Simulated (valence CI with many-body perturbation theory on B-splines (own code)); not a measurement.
## Level structure of Rn XXXVII

Calculated by relativistic CI+MBPT: four valence electrons over a frozen Dirac-Fock core [Kr] 4d10, radial functions for each j: 7 s, 7 p, 7 d, 7 f, 4 g, 2 h, with the one-electron correlation potential Σ1 (screened to all orders), the two-electron term Σ2, the three-electron term Σ3, Breit, model QED; selected single and double excitations, second order for the rest, scaled by the run's own slope (own B-spline code, finite nucleus).

No measured spectrum was set against this ion. As an estimate, large intervals hold to a few tenths of a per cent, small ones and those within an open d or f shell to about a per cent. Excitations out of the core, of the other parity, are not computed and may begin above about 218 eV (a cautious bound); beyond it only levels of the ground parity were kept, without lifetimes.

Levels 91 to 123 of 123, with energies above the lowest level, (4f5/2^4) J=4. "Leading %" is the weight of the configuration and term that name the level; weights of strongly mixed levels are sums over their largest components and can fall short. In the jj column 3d3/2^4 stands for four electrons in 3d with j = 3/2. Lifetimes count E1, E2, E3, M1 and M2 decay at the calculated energies, and are blank where another channel may lead or the interval is too uncertain; long ones can be off by a factor of two.

| No. | Configuration | Term | J | E (eV) | Leading % | Leading jj | Lifetime |
| --- | --- | --- | --- | --- | --- | --- | --- |
| 91 | 4f4 | 3D | 1 | 44.51 | 72 | 4f5/2 4f7/2^3 (80 %) |  |
| 92 | 4f4 | 3F | 2 | 44.97 | 45 | 4f5/2 4f7/2^3 (56 %) |  |
| 93 | 4f4 | 1H | 5 | 45.67 | 40 | 4f5/2 4f7/2^3 (72 %) |  |
| 94 | 4f4 | 3P | 0 | 47.87 | 51 | 4f5/2 4f7/2^3 (73 %) | 52.8 μs |
| 95 | 4f4 | 3P | 2 | 47.89 | 52 | 4f5/2^2 4f7/2^2 (47 %) |  |
| 96 | 4f4 | 1G | 4 | 48.79 | 37 | 4f5/2^2 4f7/2^2 (49 %) |  |
| 97 | 4f4 | 1I | 6 | 49.91 | 59 | 4f7/2^4 (48 %) |  |
| 98 | 4f4 | 3F | 3 | 50.28 | 75 | 4f5/2 4f7/2^3 (97 %) |  |
| 99 | 4f4 | 3F | 4 | 51.44 | 45 | 4f7/2^4 (65 %) |  |
| 100 | 4f4 | 3H | 6 | 52.18 | 52 | 4f5/2 4f7/2^3 (67 %) |  |
| 101 | 4f4 | 1D | 2 | 52.44 | 35 | 4f7/2^4 (69 %) |  |
| 102 | 4f4 | 3H | 5 | 52.66 | 63 | 4f5/2 4f7/2^3 (96 %) |  |
| 103 | 4f4 | 3P | 1 | 53.26 | 91 | 4f5/2 4f7/2^3 (94 %) |  |
| 104 | 4f4 | 1G | 4 | 56.24 | 69 | 4f5/2 4f7/2^3 (54 %) |  |
| 105 | 4f4 | 3P | 0 | 56.97 | 61 | 4f7/2^4 (55 %) |  |
| 106 | 4f4 | 1D | 2 | 64.86 | 88 | 4f5/2^2 4f7/2^2 (43 %) |  |
| 107 | 4f4 | 1S | 0 | 74.41 | 87 | 4f5/2^2 4f7/2^2 (43 %) |  |
| 108 | 4f3 5p | 5K | 5 | 331.37 | 48 | 4f5/2^3 5p1/2 (94 %) |  |
| 109 | 4f3 5p | 3H | 4 | 333.13 | 44 | 4f5/2^3 5p1/2 (93 %) |  |
| 110 | 4f3 5p | 3F | 2 | 337.97 | 39 | 4f5/2^3 5p1/2 (93 %) |  |
| 111 | 4f3 5p | 3D | 1 | 338.72 | 41 | 4f5/2^3 5p1/2 (93 %) |  |
| 112 | 4f3 5p | 5K | 6 | 339.91 | 52 | 4f5/2^2 4f7/2 5p1/2 (97 %) |  |
| 113 | 4f3 5p | 5I | 5 | 340.61 | 33 | 4f5/2^2 4f7/2 5p1/2 (97 %) |  |
| 114 | 4f3 5p | 5H | 3 | 341.41 | 35 | 4f5/2^3 5p1/2 (88 %) |  |
| 115 | 4f3 5p | 3F | 2 | 342.38 | 35 | 4f5/2^3 5p1/2 (84 %) |  |
| 116 | 4f3 5p | 3I | 5 | 343.70 | 22 | 4f5/2^2 4f7/2 5p1/2 (93 %) |  |
| 117 | 4f3 5p | 3H | 4 | 344.05 | 26 | 4f5/2^2 4f7/2 5p1/2 (93 %) |  |
| 118 | 4f3 5p | 3K | 7 | 344.64 | 26 | 4f5/2^2 4f7/2 5p1/2 (78 %) |  |
| 119 | 4f3 5p | 5G | 3 | 345.29 | 36 | 4f5/2^2 4f7/2 5p1/2 (97 %) |  |
| 120 | 4f3 5p | 5G | 2 | 345.47 | 24 | 4f5/2^2 4f7/2 5p1/2 (94 %) |  |
| 121 | 4f3 5p | 5H | 6 | 345.50 | 27 | 4f5/2^2 4f7/2 5p1/2 (72 %) |  |
| 122 | 4f3 5p | 5P | 1 | 345.73 | 39 | 4f5/2^2 4f7/2 5p1/2 (96 %) |  |
| 123 | 4f3 5p | 3H | 4 | 346.32 | 35 | 4f5/2^2 4f7/2 5p1/2 (97 %) |  |

Run time: the calculation behind this needed 3.6 min (wall time) on one thread of Intel Xeon at 2.3 GHz. The host was shared with other jobs.
